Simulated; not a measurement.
Program: an electronic-structure code. Geometries: PBE0-D4/def2-TZVP. ΔE: electronic, gas phase. CBS: MP2 limit from def2 TZ/QZ plus the TZ coupled-cluster correction, frozen cores. This one scheme is used for every species. DFT in def2-TZVPP. B3LYP here is the variant with VWN-RPA as its local correlation; programs differ in this. HSE06 is defined as in plane-wave codes. Each species was taken in one conformer, which may not be the lowest.

`FCOC(F)(F)F` + H₂O → `OC(F)(F)F` + `OCF`  (formal hydrolysis of a C–O bond)

```csv
level,ΔE (kJ/mol),difference from CCSD(T)/CBS
PBE0-D4,-13.6,-6.7
B3LYP-D4,-12.3,-5.4
r2SCAN0-D4,-12.2,-5.3
HSE06-D4,-13.8,-6.9
PBE-QIDH,-12.8,-5.9
MP2/def2-SVP,-18.3,-11.4
MP2/def2-TZVPP,-9.0,-2.1
CCSD/def2-TZVPP,-10.1,-3.2
HF/def2-QZVPP,-15.8,-8.9
MP2/def2-QZVPP,-7.5,-0.6
CCSD(T)/CBS,-6.9,0
```

**Question.** What do rigid-rotor, harmonic-oscillator terms from PBE0-D4/def2-TZVP frequencies (298.15 K, 1 bar) make of the CCSD(T)/CBS value? (An estimate is asked.)

**Answer.** The program gave: ΔZPE = +5.8 kJ/mol, ΔH = -4.4 kJ/mol, ΔS = 16 J/(mol·K), ΔG = -9.2 kJ/mol. Modes under 50 cm⁻¹ make the entropy rough.

Largest T1 diagnostic among the species: 0.012.

The D4 term adds +4.8 kJ/mol with B3LYP and +2.8 kJ/mol with PBE0; it sums over pairs of atoms, weighted by their polarisabilities, and B3LYP, whose exchange is more repulsive, gets the larger term. Leaving LDA and LC-ωPBE aside and taking each functional with its dispersion term where it has one, the values, not all of them listed here, spread over 3.1 kJ/mol, from PBE-D4 to ωB97M-V. LDA lies +4.3 kJ/mol from PBE without D4.

CCSD(T)/CBS has its own doubt, a few kJ/mol and more with outer-core shells, so smaller differences from it don't rank the levels.

Wall-clock times of runs on species here (3 to 9 atoms): HSE06-D4/def2-TZVPP single point, 1 s on 2 threads; CCSD(T)/def2-SVP single point (4 runs), 0.15 to 11 s each on 2 to 4 threads; wB97M-V/def2-TZVPP single point (4 runs), 0.55 to 9.5 s each on 2 to 4 threads; PBE0-D4/def2-TZVP vibrational analysis (4 runs), 0.8 s to 2.3 min each on 2 to 4 threads. The processor was Arm Neoverse V1 (where recorded). Some hosts were shared with other jobs. The program was a development build.
